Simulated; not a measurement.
Ra LXXXVI, configuration [He] 2s1. Method: Dirac Kohn-Sham, BLYP, spin-unpolarised, spherical densities, finite nucleus; Fermi nuclear charge, rms radius 5.7211 fm; computed with a radial shooting solver on a logarithmic mesh with Libxc functionals.

Unscreened Slater integrals over Kohn-Sham orbitals (hartree). Large and small components are both included.

| integral | value |
|---|---|
| F0(2s1/2,2s1/2) | 15.675 |
| F0(2s1/2,1s1/2) | 22.936 |
| G0(2s1/2,1s1/2) | 3.0398 |
| F0(1s1/2,1s1/2) | 66.026 |

Run time: the run behind this took 0.02 s (wall time) on one thread (processor not recorded).
